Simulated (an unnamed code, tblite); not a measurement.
Forces on Cu(CNMe)(NH2) (C₂H₅CuN₂) at its r2SCAN-D4/def2-SVP geometry. Charge 0, multiplicity 1.

The xTB rows come from tblite. Another isomer (singlet) lies 0.54 eV lower at PBE0-D4/def2-TZVP; other spin states weren't run for this one.

GFN1-xTB (tblite), largest force 2.29 eV/Å:

```xyz
10
positions Å, forces eV/Å
C    -0.034   -0.090    0.067    0.454   -1.019    1.995
C     0.530   -1.199    2.332    0.136   -0.251    0.541
Cu   -0.395    0.697   -1.487   -0.298    0.307   -0.842
N     0.229   -0.589    1.103   -0.201    0.366   -0.787
N    -0.785    1.469   -3.063    0.492    0.704   -0.167
H     1.620   -1.274    2.466   -0.254    0.051   -0.106
H     0.099   -2.213    2.375    0.078    0.260   -0.087
H     0.115   -0.606    3.161    0.070   -0.092   -0.251
H    -1.244    2.377   -3.107    0.028   -0.390   -0.325
H    -0.135    1.428   -3.846   -0.504    0.065    0.029
```

GFN2-xTB (tblite), largest force 0.80 eV/Å:

```
C 0.238 -0.278 0.714
C -0.042 0.061 -0.124
Cu -0.117 -0.161 0.034
N -0.070 0.079 -0.224
N 0.372 0.296 0.178
H -0.296 0.076 -0.155
H 0.080 0.306 -0.124
H 0.072 -0.088 -0.316
H -0.001 -0.247 -0.071
H -0.238 -0.045 0.087
```

PBE-D4/def2-TZVP (unnamed code), largest force 0.37 eV/Å:

```
C 0.055 -0.183 0.317
C 0.057 -0.112 0.228
Cu 0.036 0.040 0.004
N -0.069 0.137 -0.281
N -0.062 0.134 -0.266
H -0.045 0.014 -0.024
H 0.013 0.050 -0.020
H 0.013 -0.013 -0.048
H -0.036 -0.001 0.070
H 0.039 -0.066 0.020
```

Wall-clock with 10 atoms in the input: PBE-D4/def2-TZVP single point in the unnamed code, 4.3 s on 2 threads, on Arm Neoverse V1. Time covers all that its run computed. The hosts were shared with other jobs. The unnamed code was a development build.
